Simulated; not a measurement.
Am XLII, configuration [Kr] 4d10 4f8. Method: non-relativistic Kohn-Sham, LB94 model potential, spin-polarised, spherical densities, point nucleus; open shells are filled with parallel spins first (spin-orbit coupling, left out, can overturn this in heavy ions); relativity is left out, which matters for an element this heavy; computed with a radial shooting solver on a logarithmic mesh with Libxc functionals.

Radial electron density D(r) = 4 pi r^2 rho(r):

```
   r/bohr * D(r) (the largest magnitude, 176, reaches the edge; | marks zero)
0.0005973 |*
0.0007593 |*
0.0009653 | *
 0.001237 |  *
 0.001572 |   *
 0.001999 |      *
 0.002541 |         *
  0.00323 |             *
 0.004107 |                  *
 0.005263 |                        *
  0.00669 |                              *
 0.008505 |                                   *
  0.01081 |                                     *
  0.01374 |                                     *
  0.01747 |                                   *
  0.02221 |                                   *
  0.02846 |                                        *
  0.03618 |                                                *
    0.046 |                                                      *
  0.05848 |                                                    *
  0.07434 |                                               *
   0.0945 |                                                *
   0.1211 |                                                    *
    0.154 |                                            *
   0.1957 |                                *
   0.2488 |                               *
   0.3163 |                               *
   0.4021 |                   *
   0.5152 |     *
    0.655 |*
   0.8327 *
    1.059 *
```

D(r) has 4 maxima, at r = 0.0120, 0.0490, 0.121, 0.290 bohr, and minima at 0.0202, 0.0818, 0.222 bohr, inside which lie 1.90, 11.56, 30.99 electrons.

Run time: the calculation behind this needed 0.17 s (wall time) on one thread (processor not recorded).
